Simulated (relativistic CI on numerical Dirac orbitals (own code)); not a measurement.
Radial Dirac CI calculation of Sg⁸⁴⁺.

Command:

```sh
python run_levels.py task.json out
```

Input:

```
atom Sg  Z=106  charge=84  electrons=22
nucleus A=269  rms_radius_fm=5.9666
hamiltonian dirac-coulomb  breit=on  qed=on  c_scale=1
orbitals kli  potential=per-configuration
slater_scale 1
correlation none
mixing on
grid step=0.0125 r_max=2
scf mixing=0.4 start=green max_iterations=79 tolerance=0.05 node_fill=0.05
configurations
  [Ar] 3d4
  [Ne] 3s2 3p5 3d5
end
```

Output:

```
SCF 1: [Ar] 3d4
 iter      energy (Ha)   residual   last orbital (Ha)
    1    -31857.066170   7.54e+00   -573.45143
    2    -31940.982057   4.44e+00   -515.30035
    3    -31984.457043   1.21e-01   -438.80091
    4    -31984.503333   4.09e-02   -439.55359
SCF 2: [Ne] 3s2 3p5 3d5
 iter      energy (Ha)   residual   last orbital (Ha)
    1    -31801.991977   7.55e+00   -573.45143
    2    -31886.936526   4.45e+00   -515.01410
    3    -31930.902176   1.23e-01   -438.23425
    4    -31930.952742   4.22e-02   -439.01064
orbital energies (Ha): 2s -1473.2019  2p1/2 -1441.4317  2p3/2 -1145.6043  3s -563.3782  3p1/2 -550.0653  3p3/2 -472.5826  3d3/2 -454.4727  3d5/2 -439.5536
configuration averages (Ha): Dirac-Coulomb, Breit, QED
  3p6 3d4                     -31984.503333   55.143031   45.401452
  3p5 3d5                     -31930.952742   54.598891   45.241882
levels: no., configuration, term, J, E (cm-1), weight
   1 3p6 3d4                3P   0                0.0  0.62
   2 3p6 3d4                5D   1          3031764.8  0.51
   3 3p6 3d4                1G   4          3155337.2  0.28
   4 3p6 3d4                1D   2          3238572.1  0.23
   5 3p6 3d4                3F   3          3273621.7  0.33
   6 3p6 3d4                5D   2          6162026.3  0.63
   7 3p6 3d4                5D   0          6184018.4  0.68
   8 3p6 3d4                3H   4          6191917.5  0.41
   9 3p6 3d4                5D   3          6234140.9  0.46
  10 3p6 3d4                3H   5          6241666.8  0.65
  11 3p6 3d4                1I   6          6258776.3  0.58
  12 3p6 3d4                3D   1          6366013.0  0.48
  13 3p6 3d4                3F   3          6366988.3  0.44
  14 3p6 3d4                3G   4          6372611.4  0.48
lowest total energy -31918.771347 Ha
end: converged
```

Against the reference input this run has: SCF tolerance 0.05. The reference run ends at -31918.836728 Ha with Breit and QED terms. The iteration limit was 79 against 150. This setting is bad on purpose; its numbers may not be properties of the ion.
